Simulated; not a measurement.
Fm71+, 29 electrons, occupied as [Ar] 3d10 4s1 (the NIST ground configuration).

Calculated with a radial shooting solver on a logarithmic mesh with Libxc functionals: scalar-relativistic Kohn-Sham, PBE, spin-unpolarised, spherical densities, point nucleus.

Energy parts (hartree):
part                       energy
total                 -29941.3074
kinetic                37756.9264
electron-nucleus      -71521.5932
Hartree                 4182.7195
exchange-correlation    -359.3600

Orbitals (lengths in bohr, moments of r in powers of bohr; r(90%) holds 90 % of the orbital's charge):
| orbital | occ. | eigenvalue (hartree) | r(90%) |
|---|---|---|---|
| 1s | 2 | -5435.182 | 0.0224 |
| 2s | 2 | -1191.907 | 0.0786 |
| 2p | 6 | -990.4853 | 0.0786 |
| 3s | 2 | -430.0553 | 0.187 |
| 3p | 6 | -374.3459 | 0.198 |
| 3d | 10 | -334.8480 | 0.185 |
| 4s | 1 | -215.1119 | 0.354 |

The highest occupied level is 4s at -5853.5 eV. The density falls to 0.001 e/bohr^3 at r = 0.61 bohr. Summed over all electrons, <r^2> = 0.4226 bohr^2, which gives a Langevin (diamagnetic) susceptibility term of -0.335 x 10^-6 cm^3/mol.

The run behind this took 0.09 s (wall time) on one thread (processor not recorded).
